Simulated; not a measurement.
Computed with an electronic-structure code on PBE0-D4/def2-TZVP structures; ΔE is electronic, products minus reactants. CCSD(T)/CBS adds triple-zeta CCSD(T) − MP2 to the extrapolated MP2 energy (def2 sets, frozen cores). This one scheme is used for every species. Functionals use def2-TZVPP. Each species was taken in one conformer, which may not be the lowest.

Consider the redistribution: `N[Si]1([AlH2])CO1` + `OCBF` → `OC[BH][AlH2]` + `N[Si]1(F)CO1`.

Task: Is it downhill or uphill in electronic energy at CCSD(T)/CBS, and by how much? (Best estimate.)

Result: The calculation gave: Uphill: ΔE = +0.35 eV.

Task: What do these levels give: PBE-D4, ωB97M-V, PBE, CCSD/def2-TZVPP, HF/def2-QZVPP, MP2/def2-QZVPP? (Best estimate.)

Result: The calculation gave: PBE-D4 0.55, ωB97M-V 0.36, PBE 0.54, CCSD/def2-TZVPP 0.34, HF/def2-QZVPP 0.22, MP2/def2-QZVPP 0.36 eV.

Largest T1 diagnostic among the species: 0.014.

From PBE to PBE0 (25 % exact exchange), in def2-TZVPP and without D4, ΔE moves by −0.07 eV. In def2-TZVPP, CCSD(T) changes the Hartree–Fock value by +0.14 eV (the triples alone add +0.04 eV) and MP2 changes it by +0.14 eV.

Wall times of runs on species here (8 to 11 atoms): PBE-D4/def2-TZVPP single point (4 runs), 1.5 to 3.2 s each on 2 to 4 threads; PBE0-D4/def2-TZVP vibrational analysis (2 runs), 89 s to 2.5 min each on 2 threads. They ran on various AMD EPYC, Arm Neoverse and Intel Xeon processors. The hosts were shared, and the program was a development build.
